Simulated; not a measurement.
The cluster B2C3, relaxed as a singlet with RKS r2SCAN-D4/def2-SVP, starting from the GFN1-xTB geometry. Force threshold 0.02 eV/Å.

Another isomer (singlet) lies 1.81 eV lower at PBE0-D4/def2-TZVP; other spin states weren't run for this one.

Start:

```xyz
5

B    -1.679    0.682   -1.630
B     1.182   -1.454    1.559
C     0.116    0.182    0.017
C     0.957   -0.277    0.882
C    -0.577    0.867   -0.828
```

| step | energy (eV) | largest force component (eV/Å) | SCF passes |
| --- | --- | --- | --- |
| 1 | -4446.5530 | 1.706 | 56 |
| 2 | -4446.6561 | 0.619 | 40 |
| 3 | -4446.6938 | 0.106 | 38 |
| 4 | -4446.6964 | 0.221 | 39 |
| 5 | -4446.6994 | 0.132 | 40 |
| 6 | -4446.7002 | 0.024 | 40 |
| 7 | -4446.7002 | 0.001 | 39 |

Force components are those of the run's own axes.

End:

```xyz
5

B    -1.7257    0.8486   -1.7383
B     1.3437   -1.4423    1.6833
C     0.0962    0.1496    0.0138
C     0.9157   -0.3547    0.8821
C    -0.6300    0.7989   -0.8410
```

By distances, no bond broke or formed. The bond that changes most is B1–C5, from 1.38 to 1.42 Å (atoms count from 1).

No frequencies were taken in this run, so the end may be a saddle point.

Hardware: 2 threads of Arm Neoverse V1 on a shared host. Wall time 13 s.
